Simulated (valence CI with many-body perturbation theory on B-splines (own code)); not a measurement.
Md80+: what the settings do

Computed by valence CI with perturbative core correlation (CI+MBPT): three valence electrons over a frozen Dirac-Fock core [Ar], a basis of 6 s, 6 p, 5 d, 5 f, 1 g functions for each j, with the one-electron correlation potential Σ1, the two-electron term Σ2, the three-electron term Σ3, Breit, model QED; selected CI, second order for the rest, scaled by the run's own slope (own B-spline code, finite nucleus).

The last digits are not significant, and no measured levels were compared; by estimate large intervals hold to a few tenths of a per cent, small ones and those within an open d or f shell to about a per cent. The list stops below the first excitations out of the core. Only levels of the ground parity were solved; by the run's estimate the other parity begins above the list, which can be wrong where configurations are misplaced.

The reference run has the lowest level (3d3/2^3) J=3/2 and an ionisation energy of 11132.9 eV. Its largest variational space holds 1997 state functions.

Levels are named by their leading jj configuration (3d3/2^4 stands for four electrons in 3d with j = 3/2), which in mixed levels can hold well under half, so a name can repeat and another be missing.

Changed runs:
A. highest l in the core sums 6 → 3; logarithmic knot step 0.27 → 0.33
B. highest l with Σ1, explicit Σ2 and valence Breit (higher l get mean screening factors) 3 → 0; Breit term on → off
C. Breit term on → off
D. start configuration 3d3 → 4d3 (bad on purpose)

Excitation energies of the reference run in cm⁻¹, and shifts in cm⁻¹:

```
                 Level  Reference     A       B       C
 (3d3/2^2 3d5/2) J=5/2    2454840  +466  +39768  +50296
 (3d3/2^2 3d5/2) J=3/2    2526000  +281  +35122  +43330
 (3d3/2^2 3d5/2) J=9/2    2549930  +765  +76200  +86684
 (3d3/2^2 3d5/2) J=7/2    2569800  +503  +65702  +74592
 (3d3/2^2 3d5/2) J=1/2    2590010   +80  +42819  +48998
Ionisation energy (eV)    11132.9  +0.9   +14.8   +15.6
```

Run D: It gave no result: the start configuration must fill the lowest shells above the core. The program said: "4d is not the lowest shell of its kind above the core".

Timing: 4 of the runs behind this needed 5.3 to 13 s of wall time each, on one thread of Arm Neoverse V2. The hosts were shared with other jobs.
